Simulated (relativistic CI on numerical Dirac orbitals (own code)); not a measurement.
## Forbidden transitions in Fr36+

Calculated at this level of theory: Dirac-Coulomb-Breit CI, KLI orbitals optimised for each configuration, model QED, unscaled Slater integrals (own radial code, finite nucleus).

Configurations in the expansion (outside the closed core [Ar] 3d10): 4s²4p⁶4d¹⁰4f⁵, 4s²4p⁶4d⁹4f⁶, 4s²4p⁶4d¹⁰4f⁴5s, 4s²4p⁶4d¹⁰4f⁴5p, 4s²4p⁵4d¹⁰4f⁶, 4s²4p⁶4d¹⁰4f³5s², 4s²4p⁶4d¹⁰4f³5s5p, 4s²4p⁶4d¹⁰4f⁴5d, 4s4p⁶4d¹⁰4f⁶, 4s²4p⁶4d¹⁰4f³5p², 4s²4p⁶4d¹⁰4f³5s5d, 4s²4p⁶4d¹⁰4f⁴6p, 4p⁶4d¹⁰4f⁷. Levels of other configurations are missing.

```tsv
λ vac (Å)	Lower	Upper	Type	A (s⁻¹)	gf	Branching (%)
848.43	4s²4p⁶4d¹⁰4f⁵ ⁶H°7/2 [2]	4s²4p⁶4d¹⁰4f⁵ ²G°7/2 [24]	M1	2.25e+03	1.95e-06	18.2
951.41	4s²4p⁶4d¹⁰4f⁵ ⁶H°5/2 [3]	4s²4p⁶4d¹⁰4f⁵ ²G°7/2 [24]	M1	6.12e+03	6.64e-06	49.5
1121.5	4s²4p⁶4d¹⁰4f⁵ ⁶H°7/2 [2]	4s²4p⁶4d¹⁰4f⁵ ⁴I°9/2 [14]	M1	1.18e+04	2.23e-05	83.0
1129.8	4s²4p⁶4d¹⁰4f⁵ ⁶H°9/2 [6]	4s²4p⁶4d¹⁰4f⁵ ²G°7/2 [24]	M1	3.17e+03	4.85e-06	25.6
1138.9	4s²4p⁶4d¹⁰4f⁵ ⁶F°3/2 [4]	4s²4p⁶4d¹⁰4f⁵ ²P°1/2 [20]	M1	1.03e+04	4.01e-06	82.5
1237.4	4s²4p⁶4d¹⁰4f⁵ ⁶H°9/2 [6]	4s²4p⁶4d¹⁰4f⁵ ⁴H°7/2 [23]	M1	2.98e+03	5.48e-06	34.0
1262.1	4s²4p⁶4d¹⁰4f⁵ ⁶F°7/2 [9]	4s²4p⁶4d¹⁰4f⁵ ⁴I°9/2 [27]	M1	5.66e+03	1.35e-05	64.5
1263.2	4s²4p⁶4d¹⁰4f⁵ ⁶H°7/2 [2]	4s²4p⁶4d¹⁰4f⁵ ⁶F°5/2 [12]	M1	4.48e+03	6.43e-06	34.7
1272.3	4s²4p⁶4d¹⁰4f⁵ ⁶H°5/2 [3]	4s²4p⁶4d¹⁰4f⁵ ⁴P°5/2 [16]	M1	1.09e+04	1.58e-05	79.6
1343.0	4s²4p⁶4d¹⁰4f⁵ ⁴I°13/2 [10]	4s²4p⁶4d¹⁰4f⁵ ⁴L°15/2 [25]	M1	2.95e+03	1.28e-05	83.6
1480.4	4s²4p⁶4d¹⁰4f⁵ ⁶F°1/2 [5]	4s²4p⁶4d¹⁰4f⁵ ⁴F°3/2 [17]	M1	7.57e+03	9.96e-06	60.2
1494.6	4s²4p⁶4d¹⁰4f⁵ ²L°15/2 [7]	4s²4p⁶4d¹⁰4f⁵ ⁴M°17/2 [21]	M1	5.20e+03	3.13e-05	98.9
1503.8	4s²4p⁶4d¹⁰4f⁵ ⁶H°9/2 [6]	4s²4p⁶4d¹⁰4f⁵ ⁴K°11/2 [18]	M1	4.02e+03	1.63e-05	60.4
1631.9	4s²4p⁶4d¹⁰4f⁵ ⁶F°3/2 [4]	4s²4p⁶4d¹⁰4f⁵ ⁶F°5/2 [12]	M1	5.19e+03	1.24e-05	40.2
1636.4	4s²4p⁶4d¹⁰4f⁵ ⁴G°5/2 [1]	4s²4p⁶4d¹⁰4f⁵ ⁶H°5/2 [3]	M1	5.57e+03	1.34e-05	99.6
1925.4	4s²4p⁶4d¹⁰4f⁵ ⁶H°11/2 [8]	4s²4p⁶4d¹⁰4f⁵ ⁴L°13/2 [19]	M1	2.17e+03	1.69e-05	41.9
1938.6	4s²4p⁶4d¹⁰4f⁵ ⁶H°11/2 [8]	4s²4p⁶4d¹⁰4f⁵ ⁴K°11/2 [18]	M1	2.57e+03	1.74e-05	38.6
2014.9	4s²4p⁶4d¹⁰4f⁵ ²L°15/2 [7]	4s²4p⁶4d¹⁰4f⁵ ⁴M°15/2 [15]	M1	4.51e+03	4.39e-05	87.8
2068.1	4s²4p⁶4d¹⁰4f⁵ ⁴G°5/2 [1]	4s²4p⁶4d¹⁰4f⁵ ⁶H°7/2 [2]	M1	5.79e+03	2.97e-05	100.0
2218.7	4s²4p⁶4d¹⁰4f⁵ ⁴I°13/2 [10]	4s²4p⁶4d¹⁰4f⁵ ⁴L°13/2 [19]	M1	2.98e+03	3.08e-05	57.7
```

Terms are leading LS components. Brackets give the number of a level in order of energy, since labels repeat. The list gives strong lines, with weight on those to low levels, among the lowest 400 of 9793 levels, so that lines to higher ones, which can be the strongest, are missing. Levels whose partners in the same complex of configurations lie outside the list can be far off, and so can their lines. Rates are taken at the computed energies, electric ones in the length gauge.

At this charge energies of transitions that change n are usually good to better than 1 %, and those within a shell (Δn = 0) to a few per cent. Terms inside the open d or f shell come out 10 to 20 % too wide with unscaled integrals.

LS names give the leading component of a level, which can be under half, so a name can repeat, a term be missing and a line seem to break the LS rules.

The run behind this needed 13 s on one thread (processor not recorded).
